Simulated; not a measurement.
## Nudged elastic band run: ClFH7NSi

input.yaml

```yaml
crystal:
  periodic: [false, false, false]
  atoms:
    - { symbol: Si, position_ang: [-0.197224, 1.393761, -0.830727] }
    - { symbol: H, position_ang: [-0.908408, 0.059456, -0.672717] }
    - { symbol: H, position_ang: [1.074318, 1.393023, -1.6285] }
    - { symbol: H, position_ang: [-0.411507, 2.414974, 0.247557] }
    - { symbol: Cl, position_ang: [-1.53711, 2.186765, -2.327139] }
    - { symbol: H, position_ang: [0.739985, -0.440396, 0.82974] }
    - { symbol: F, position_ang: [1.057417, 0.575179, 0.617731] }
    - { symbol: H, position_ang: [-0.611535, -1.595989, 0.288395] }
    - { symbol: "N", position_ang: [0.186317, -1.663258, 0.947273] }
    - { symbol: H, position_ang: [-0.184393, -1.882775, 1.884284] }
    - { symbol: H, position_ang: [0.792139, -2.440842, 0.644105] }
basis:
  gaussian: { orbitals: cc-pVDZ }
hamiltonian:
  xc: lda
neb:
  order_check: false
  images: 5
  f_tol: 0.05
  max_iterations: 60
  final_atoms:
    - { symbol: Si, position_ang: [0.1001983, 1.8454708, -0.69694671] }
    - { symbol: H, position_ang: [-0.72497361, -0.96882868, -1.2509809] }
    - { symbol: H, position_ang: [0.83503671, 1.10312847, -1.77041014] }
    - { symbol: H, position_ang: [0.53611703, 3.26495775, -0.48322657] }
    - { symbol: Cl, position_ang: [-1.91577879, 1.83870471, -1.11490361] }
    - { symbol: H, position_ang: [0.43119733, -0.79036355, 1.36001069] }
    - { symbol: F, position_ang: [0.342547, 1.06301381, 0.73288421] }
    - { symbol: H, position_ang: [-0.42317752, -1.19486314, -0.55485309] }
    - { symbol: "N", position_ang: [0.42517918, -1.80519863, 1.55659618] }
    - { symbol: H, position_ang: [-0.55311369, -2.10607714, 1.43551884] }
    - { symbol: H, position_ang: [0.94676707, -2.25004638, 0.78631311] }
  initial_path:
    images:
      - { positions_ang: [[-0.197224, 1.393761, -0.830727], [-0.908408, 0.059456, -0.672717], [1.074318, 1.393023, -1.6285], [-0.411507, 2.414974, 0.247557], [-1.53711, 2.186765, -2.327139], [0.739985, -0.440396, 0.82974], [1.057417, 0.575179, 0.617731], [-0.611535, -1.595989, 0.288395], [0.186317, -1.663258, 0.947273], [-0.184393, -1.882775, 1.884284], [0.792139, -2.440842, 0.644105]] }
      - { positions_ang: [[-0.17287034, 1.40656768, -0.81962684], [-0.89084928, -0.04958056, -0.62276472], [1.06814384, 1.37494077, -1.62938395], [-0.42626372, 2.39455384, 0.2545098], [-1.54246013, 2.10808237, -2.28685701], [0.78031753, -0.45609879, 0.86810266], [1.06638676, 0.59822432, 0.60910279], [-0.60846076, -1.4090229, 0.20550971], [0.18603703, -1.65505153, 0.94514546], [-0.21754446, -1.87642408, 1.85691279], [0.75756254, -2.43629311, 0.61935132]] }
      - { positions_ang: [[-0.14851669, 1.41937435, -0.80852668], [-0.87329057, -0.15861711, -0.57281245], [1.06196968, 1.35685854, -1.63026791], [-0.44102043, 2.37413367, 0.26146259], [-1.54781026, 2.02939974, -2.24657503], [0.82065005, -0.47180158, 0.90646533], [1.07535653, 0.62126965, 0.60047458], [-0.60538653, -1.22205681, 0.12262442], [0.18575706, -1.64684505, 0.94301793], [-0.25069591, -1.87007317, 1.82954157], [0.72298607, -2.43174423, 0.59459765]] }
      - { positions_ang: [[-0.12416303, 1.43218103, -0.79742652], [-0.85573185, -0.26765367, -0.52286017], [1.05579552, 1.33877631, -1.63115186], [-0.45577715, 2.35371351, 0.26841539], [-1.55316039, 1.9507171, -2.20629304], [0.86098258, -0.48750437, 0.94482799], [1.08432629, 0.64431497, 0.59184637], [-0.60231229, -1.03509071, 0.03973912], [0.18547709, -1.63863858, 0.94089039], [-0.28384737, -1.86372225, 1.80217036], [0.68840961, -2.42719534, 0.56984397]] }
      - { positions_ang: [[-0.04937592, 1.56994428, -0.76393325], [-0.81214577, -0.50137868, -0.76556708], [0.98220925, 1.26022703, -1.67757129], [-0.12514576, 2.65746159, 0.01786807], [-1.67403319, 1.91337964, -1.84249657], [0.71772083, -0.58845743, 1.08322222], [0.83706653, 0.78388125, 0.63885899], [-0.5426007, -1.08834819, -0.15845828], [0.26537778, -1.6941586, 1.14612565], [-0.37360281, -1.94450722, 1.67995319], [0.77452876, -2.36814569, 0.64200035]] }
      - { positions_ang: [[0.02541119, 1.70770754, -0.73043998], [-0.76855969, -0.73510368, -1.00827399], [0.90862298, 1.18167775, -1.72399071], [0.20548564, 2.96120967, -0.23267925], [-1.79490599, 1.87604217, -1.47870009], [0.57445908, -0.68941049, 1.22161646], [0.58980676, 0.92344753, 0.6858716], [-0.48288911, -1.14160567, -0.35665568], [0.34527848, -1.74967861, 1.35136091], [-0.46335825, -2.02529218, 1.55773601], [0.86064792, -2.30909604, 0.71415673]] }
      - { positions_ang: [[0.1001983, 1.8454708, -0.69694671], [-0.72497361, -0.96882868, -1.2509809], [0.83503671, 1.10312847, -1.77041014], [0.53611703, 3.26495775, -0.48322657], [-1.91577879, 1.83870471, -1.11490361], [0.43119733, -0.79036355, 1.36001069], [0.342547, 1.06301381, 0.73288421], [-0.42317752, -1.19486314, -0.55485309], [0.42517918, -1.80519863, 1.55659618], [-0.55311369, -2.10607714, 1.43551884], [0.94676707, -2.25004638, 0.78631311]] }
```

Command:

```bash
$ dft run input.yaml --threads 2 --pin off --max-ram 3072MiB --backend cpu --events-out ev --progress --plain --runs-dir out
```

Output, in part (warnings, iteration lines, the closing report on the highest movable image, with atoms numbered from 0):

```
NEB end point (image 0): max|allowed force component| = 9.744e-3 eV/Å (the criterion of neb.relax_end_points is 1.000e-2)
NEB end point (image 6): max|allowed force component| = 2.171e-2 eV/Å (the criterion of neb.relax_end_points is 1.000e-2)
NEB iter   1: max|band force component| = 9.401e0 eV/Å  barrier→ = 2.8674 eV  barrier← = 2.6727 eV  Δτ_max = 0.2000 Å  (191 SCF iters)
NEB iter   2: max|band force component| = 2.529e0 eV/Å  barrier→ = 1.1340 eV  barrier← = 0.9393 eV  Δτ_max = 0.2000 Å  (160 SCF iters)
NEB iter   3: max|band force component| = 1.900e0 eV/Å  barrier→ = 0.7817 eV  barrier← = 0.5871 eV  Δτ_max = 0.1937 Å  (152 SCF iters)
NEB iter   4: max|band force component| = 1.051e0 eV/Å  barrier→ = 0.6355 eV  barrier← = 0.4408 eV  Δτ_max = 0.1903 Å  (140 SCF iters)
NEB iter   5: max|band force component| = 7.414e-1 eV/Å  barrier→ = 0.5587 eV  barrier← = 0.3641 eV  Δτ_max = 0.1924 Å  (142 SCF iters)
NEB iter   6: max|band force component| = 7.269e-1 eV/Å  barrier→ = 0.5520 eV  barrier← = 0.3574 eV  Δτ_max = 0.0452 Å  (142 SCF iters)
NEB iter   7: max|band force component| = 4.577e-1 eV/Å  barrier→ = 0.5301 eV  barrier← = 0.3355 eV  CI = image 3  Δτ_max = 0.0805 Å  (147 SCF iters)
NEB iter   8: max|band force component| = 3.284e-1 eV/Å  barrier→ = 0.5289 eV  barrier← = 0.3343 eV  CI = image 3  Δτ_max = 0.0407 Å  (144 SCF iters)
NEB iter   9: max|band force component| = 2.209e-1 eV/Å  barrier→ = 0.5342 eV  barrier← = 0.3396 eV  CI = image 3  Δτ_max = 0.0406 Å  (144 SCF iters)
NEB iter  10: max|band force component| = 1.798e-1 eV/Å  barrier→ = 0.5384 eV  barrier← = 0.3437 eV  CI = image 3  Δτ_max = 0.0399 Å  (145 SCF iters)
NEB iter  11: max|band force component| = 1.464e-1 eV/Å  barrier→ = 0.5454 eV  barrier← = 0.3508 eV  CI = image 3  Δτ_max = 0.0405 Å  (147 SCF iters)
NEB iter  12: max|band force component| = 1.545e-1 eV/Å  barrier→ = 0.5483 eV  barrier← = 0.3537 eV  CI = image 3  Δτ_max = 0.0202 Å  (148 SCF iters)
NEB iter  13: max|band force component| = 1.321e-1 eV/Å  barrier→ = 0.5486 eV  barrier← = 0.3540 eV  CI = image 3  Δτ_max = 0.0202 Å  (140 SCF iters)
NEB iter  14: max|band force component| = 1.604e-1 eV/Å  barrier→ = 0.5484 eV  barrier← = 0.3537 eV  CI = image 3  Δτ_max = 0.0101 Å  (135 SCF iters)
NEB iter  15: max|band force component| = 9.500e-2 eV/Å  barrier→ = 0.5479 eV  barrier← = 0.3532 eV  CI = image 3  Δτ_max = 0.0101 Å  (152 SCF iters)
NEB iter  16: max|band force component| = 5.421e-2 eV/Å  barrier→ = 0.5477 eV  barrier← = 0.3531 eV  CI = image 3  Δτ_max = 0.0101 Å  (131 SCF iters)
NEB iter  17: max|band force component| = 5.815e-2 eV/Å  barrier→ = 0.5475 eV  barrier← = 0.3528 eV  CI = image 3  Δτ_max = 0.0050 Å  (131 SCF iters)
NEB iter  18: max|band force component| = 3.138e-2 eV/Å  barrier→ = 0.5473 eV  barrier← = 0.3527 eV  CI = image 3  Δτ_max = 0.0050 Å  (122 SCF iters)
NEB iter  19: max|band force component| = 3.165e-2 eV/Å  barrier→ = 0.5472 eV  barrier← = 0.3526 eV  CI = image 3  Δτ_max = 0.0000 Å  (163 SCF iters)
Total energy: -24618.81378300 eV, -904.7247192941 hartree
Atom 0 at    -0.011351     1.386297    -0.696915 Å, force     0.011758    -0.007788     0.007319 eV/Å
Atom 1 at    -0.488629    -0.256840    -0.857934 Å, force     0.003474     0.003690    -0.005586 eV/Å
Atom 2 at     0.991053     1.148573    -1.805294 Å, force    -0.003096     0.004370    -0.003522 eV/Å
Atom 3 at     0.157100     2.831848    -0.267855 Å, force    -0.001744     0.000614    -0.000092 eV/Å
Atom 4 at    -1.997212     1.688976    -1.449900 Å, force    -0.006008     0.000858     0.000574 eV/Å
Atom 5 at     0.536764    -0.725007     1.308007 Å, force    -0.004322     0.004836    -0.003744 eV/Å
Atom 6 at     0.609239     0.857170     0.839501 Å, force    -0.001210     0.001070    -0.004512 eV/Å
Atom 7 at    -0.251532    -0.988496    -0.142028 Å, force     0.005530    -0.006659     0.006242 eV/Å
Atom 8 at     0.155019    -1.614069     0.889653 Å, force     0.002714    -0.003467     0.013513 eV/Å
Atom 9 at    -0.596868    -2.020028     1.465649 Å, force    -0.004025     0.002256    -0.003902 eV/Å
Atom 10 at     0.896417    -2.308526     0.717117 Å, force    -0.003071     0.000219    -0.006289 eV/Å
Dipole moment:     0.401610    -1.330498     0.704640 e Å
```

The run converged. The band force fell under the threshold earlier too, but the program's further tests of the path sent the band on. A vibrational analysis at the climbing image gives one clearly imaginary mode, 271i cm⁻¹: a first-order saddle point. The orbitals stay closed-shell, which can raise the energy where a bond breaks towards radicals; this wasn't checked here.

Final band (atoms are numbered from 1 in the order of the input):

```tsv
image	path coordinate (Å)	energy (kJ/mol)	Si1–H2 (Å)	H8–N9 (Å)	H2–H8 (Å)
0	0.00	0.0	1.52	1.04	1.94
1	0.76	6.5	1.52	1.04	1.70
2	1.52	35.1	1.57	1.08	1.38
3	2.28	52.8	1.72	1.27	1.05
4	2.92	35.1	2.09	1.67	0.85
5	3.57	30.5	2.41	2.19	0.80
6	4.22	18.8	2.98	2.36	0.79
```

The run took 120 s on 2 threads of Arm Neoverse V1, on a shared host, peak memory 0.15 GiB.
